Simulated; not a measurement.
Polarisability of the vanadium ion V5+, [Ar], at imaginary frequency. Method: scalar-relativistic Kohn-Sham, LDA (Slater exchange, VWN5 correlation), spin-unpolarised, spherical densities, finite nucleus; Fermi nuclear charge, rms radius 3.6002 fm; computed with a radial shooting solver on a logarithmic mesh with Libxc functionals. Response by self-consistent Sternheimer equations with the Hartree and adiabatic LDA kernel, the relativistic mass of each level held fixed and spin-orbit coupling left out.

w (hartree)  alpha1(iw) (bohr^3)  alpha2(iw) (bohr^5)
0.00266                    1.083                1.153
0.0143                     1.083                1.153
0.0360                     1.083                1.153
0.0697                     1.082                1.153
0.118                      1.080                1.152
0.186                      1.075                1.149
0.280                      1.064                1.145
0.413                      1.043                1.135
0.605                      1.001                1.115
0.892                     0.9212                1.074
1.35                      0.7772               0.9894
2.12                      0.5578               0.8250
3.59                      0.3094               0.5541
6.94                      0.1218               0.2433
17.5                     0.02960              0.05013

Static values: alpha1 = 1.083 bohr^3 (0.1605 angstrom^3; uncoupled 1.731), alpha2 = 1.153 bohr^5, alpha3 = 2.629 bohr^7. C6 = 1.965, C8 = 12.76, triple-dipole C9 = 1.555 atomic units. One-pole (London) frequency 4 C6 / (3 alpha1^2) = 2.235 hartree, against 4.315 for minus the highest occupied eigenvalue.

The calculation behind this took 0.47 s of wall time on one thread (processor not recorded).
